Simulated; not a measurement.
All-electron atom: the iridium ion Ir4+ in [Xe] 4f14 5d5. All-electron calculation, Dirac Kohn-Sham, PBEsol, spin-unpolarised, spherical densities, finite nucleus; open shells are shared between the two j in proportion to 2j + 1; Fermi nuclear charge, rms radius 5.4032 fm. Program: a radial shooting solver on a logarithmic mesh with Libxc functionals.

Unscreened Slater integrals over Kohn-Sham orbitals (hartree). Large and small components are both included.

\begin{tabular}{lr}
integral & value \\ \hline
F0(5d5/2,5d5/2) & 0.60271 \\
F2(5d5/2,5d5/2) & 0.31840 \\
F4(5d5/2,5d5/2) & 0.21273 \\
F0(5d5/2,5d3/2) & 0.61037 \\
F2(5d5/2,5d3/2) & 0.32213 \\
G2(5d5/2,5d3/2) & 0.32176 \\
G4(5d5/2,5d3/2) & 0.21500 \\
F0(5d5/2,5p3/2) & 0.67438 \\
F2(5d5/2,5p3/2) & 0.34131 \\
G1(5d5/2,5p3/2) & 0.41519 \\
G3(5d5/2,5p3/2) & 0.25820 \\
F0(5d5/2,4f7/2) & 0.77141 \\
F2(5d5/2,4f7/2) & 0.18594 \\
F4(5d5/2,4f7/2) & 0.087727 \\
G1(5d5/2,4f7/2) & 0.063398 \\
G3(5d5/2,4f7/2) & 0.059154 \\
G5(5d5/2,4f7/2) & 0.047168 \\
F0(5d3/2,5d3/2) & 0.61841 \\
F2(5d3/2,5d3/2) & 0.32645 \\
F0(5d3/2,5p3/2) & 0.68592 \\
F2(5d3/2,5p3/2) & 0.35091 \\
G1(5d3/2,5p3/2) & 0.43289 \\
G3(5d3/2,5p3/2) & 0.26916 \\
F0(5d3/2,4f7/2) & 0.78965 \\
F2(5d3/2,4f7/2) & 0.19560 \\
G3(5d3/2,4f7/2) & 0.063526 \\
G5(5d3/2,4f7/2) & 0.050486 \\
F0(5p3/2,5p3/2) & 0.78682 \\
F2(5p3/2,5p3/2) & 0.42536 \\
F0(5p3/2,4f7/2) & 0.96809 \\
F2(5p3/2,4f7/2) & 0.30017 \\
G2(5p3/2,4f7/2) & 0.11683 \\
G4(5p3/2,4f7/2) & 0.098136 \\
F0(4f7/2,4f7/2) & 1.7046 \\
F2(4f7/2,4f7/2) & 0.83904 \\
F4(4f7/2,4f7/2) & 0.53257 \\
F6(4f7/2,4f7/2) & 0.38495 \\
\end{tabular}

Time and hardware: the calculation behind this took 0.21 s on one thread (processor not recorded).
